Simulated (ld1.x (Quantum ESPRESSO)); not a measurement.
## Am (Z = 95), TM: configuration errors across variants

Am, norm-conserving Troullier–Martins (Kleinman–Bylander form), made with ld1.x (Quantum ESPRESSO) 7.5 (PBEsol, scalar-relativistic). Core [Rn], reference 5f7 6d0 7s1.5 7p0.5. Waves: 7p (bound): rc 3.55 bohr; 6d (bound, empty): rc 4.20 bohr; 5f (bound): rc 1.10 bohr; 7s (bound): rc 2.95 bohr. Local part: the s channel. Core correction: Bessel-smoothed model core inside 0.55 bohr.

All-electron excitation energies from the reference (eV): (1) 5f7 6d0 7s2 7p0 -1.525; (2) 5f7 6d0 7s1 7p0 4.893; (3) 5f7 6d0 7s0 7p0 16.693; (4) 5f6 6d1 7s2 7p0 1.116; (5) 5f7 6d0 7s1 7p1 1.579; (6) 5f7 6d0 7s0 7p1 8.916; (7) 5f7 6d0 7s0 7p2 4.892.

5 further variants failed, have other tests or another functional or relativity, and are left out.

Errors AE − PS in meV (a dash: test not solved or not reliable):

```csv
change,(1),(2),(3),(4),(5),(6),(7),bound ghosts
base,-0.4,-8.0,-76,-611,-3.8,-27,-26,none
wave 7s (bound): rc 2.95 bohr becomes 7s (bound): rc 2.62 bohr,0.0,-6.9,-70,-528,-3.4,-24,-24,none
wave 6d (bound): rc 4.20 bohr becomes 6d (bound): rc 3.70 bohr,-0.4,-7.9,-76,-573,-3.8,-27,-26,none
"all radii but the core radius scaled by about 1.11 (s 3.26, p 3.92, d 4.64, f 1.22 bohr)",-0.9,-8.1,-76,-664,-4.4,-34,-34,none
core correction Bessel-smoothed model core inside 0.56 bohr,-0.4,-8.0,-76,-611,-3.8,-27,-26,none
wave 5f (bound): rc 1.10 bohr becomes 5f (bound): rc 1.60 bohr,-0.4,-7.9,-76,-586,-3.8,-27,-26,none
wave 6d (bound): rc 4.20 bohr becomes 6d (bound): rc 4.76 bohr,-0.4,-8.0,-76,-670,-3.8,-27,-26,none
```

(1) Give the same row for: wave 7p (bound): rc 3.55 bohr becomes 7p (bound): rc 4.48 bohr.

Results:

(1) -1.1, -7.5, -73, -602, -4.8, -38, -39; bound ghosts: none.

Cost: 8 timed runs behind this needed 2 s of wall time each, on one thread (processor not recorded).
